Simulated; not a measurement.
Reactions of `C[SiH2][Si](F)(F)F`.

Gas-phase electronic energies from the program, PBE0-D4/def2-TZVP geometries. CCSD(T)/CBS adds triple-zeta CCSD(T) − MP2 to the extrapolated MP2 energy (def2 sets, frozen cores). This one scheme is used for every species. DFT in def2-TZVPP. B3LYP here is the variant with VWN-RPA as its local correlation; programs differ in this. Scalar relativity is left out up to krypton. Each species was taken in one conformer, which may not be the lowest.

```json
{"reaction": "`C[SiH2][Si](F)(F)F` → `C[SiH2]F` + `F[Si]F`", "PBE0-D4 (kcal/mol)": "41.3", "CCSD/CBS(def2) (kcal/mol)": "36.9", "B3LYP-D4 (kcal/mol)": "35.6"}
{"reaction": "`C[SiH2][Si](F)(F)F` + `[AlH3]` → `F[Si](F)(F)[AlH2]` + `C[SiH3]`", "PBE0-D4 (kcal/mol)": "-0.1", "CCSD/CBS(def2) (kcal/mol)": "-0.7", "B3LYP-D4 (kcal/mol)": "0.0"}
{"reaction": "`C[SiH2][Si](F)(F)F` + `OB(O)O` → `C[SiH2]OB(O)O` + `F[SiH](F)F`", "PBE0-D4 (kcal/mol)": "-20.7", "CCSD/CBS(def2) (kcal/mol)": "-26.4", "B3LYP-D4 (kcal/mol)": "-24.3"}
{"reaction": "`C[SiH2][Si](F)(F)F` + `[ZnH2]` → `[CH3][ZnH]` + `F[Si](F)(F)[SiH3]`", "PBE0-D4 (kcal/mol)": "3.7", "CCSD/CBS(def2) (kcal/mol)": "2.5", "B3LYP-D4 (kcal/mol)": "3.6"}
{"reaction": "`C[SiH2][Si](F)(F)F` + CH₃SH → `CS[Si](F)(F)F` + `C[SiH3]`", "PBE0-D4 (kcal/mol)": "-14.0", "CCSD/CBS(def2) (kcal/mol)": "-15.4", "B3LYP-D4 (kcal/mol)": "-14.6"}
{"reaction": "`C[SiH2][Si](F)(F)F` → `C[Si](F)(F)F` + `[SiH2]`", "PBE0-D4 (kcal/mol)": "54.8", "CCSD/CBS(def2) (kcal/mol)": "48.5", "B3LYP-D4 (kcal/mol)": "50.1"}
{"reaction": "`C[SiH2][Si](F)(F)F` + H₂O → `O[Si](F)(F)F` + `C[SiH3]`", "PBE0-D4 (kcal/mol)": "-25.2", "CCSD/CBS(def2) (kcal/mol)": "-29.5", "B3LYP-D4 (kcal/mol)": "-27.5"}
{"reaction": "`C[SiH2][Si](F)(F)F` → `F[SiH](F)F` + `C[SiH]`", "PBE0-D4 (kcal/mol)": "58.9", "CCSD/CBS(def2) (kcal/mol)": "52.7", "B3LYP-D4 (kcal/mol)": "54.2"}
{"reaction": "`C[SiH2][Si](F)(F)F` + H₂ → `F[Si](F)(F)[SiH3]` + CH₄", "PBE0-D4 (kcal/mol)": "-6.1", "CCSD/CBS(def2) (kcal/mol)": "-7.1", "B3LYP-D4 (kcal/mol)": "-6.7"}
{"reaction": "`C[SiH2][Si](F)(F)F` + `[NH2][ZnH]` → `C[SiH2][NH][ZnH]` + `F[SiH](F)F`", "PBE0-D4 (kcal/mol)": "-14.5", "CCSD/CBS(def2) (kcal/mol)": "-19.0", "B3LYP-D4 (kcal/mol)": "-16.6"}
```

**Question.** Give the CCSD(T)/CBS values in the same order. (Estimate.)

**Answer.** The calculation gave: 37.3, -0.5, -25.8, 2.3, -15.6, 49.9, -28.6, 53.7, -6.2, -18.6 kcal/mol.

Largest T1 diagnostic: 0.016, for `[ZnH2]`.

Wall-clock times of runs on species here (2 to 13 atoms): PBE0-D4/def2-TZVPP single point (23 runs), 0.05 to 5 s each on 2 to 4 threads, plus one NVIDIA H100 GPU for one of the runs; B3LYP-D4/def2-TZVPP single point (23 runs), 0.1 to 7.5 s each on 2 to 4 threads, plus one NVIDIA H100 GPU for one of the runs; PBE0-D4/def2-TZVP relaxation (23 runs), 0.15 to 52 s each on 2 to 4 threads, plus one NVIDIA H100 GPU for one of the runs; PBE0-D4/def2-TZVP vibrational analysis (21 runs), 0.15 s to 4.8 min each on 2 to 4 threads. They ran on various AMD EPYC, Arm Neoverse and Intel Xeon processors (where recorded). Some hosts and some GPUs were shared with other jobs. The program was a development build.
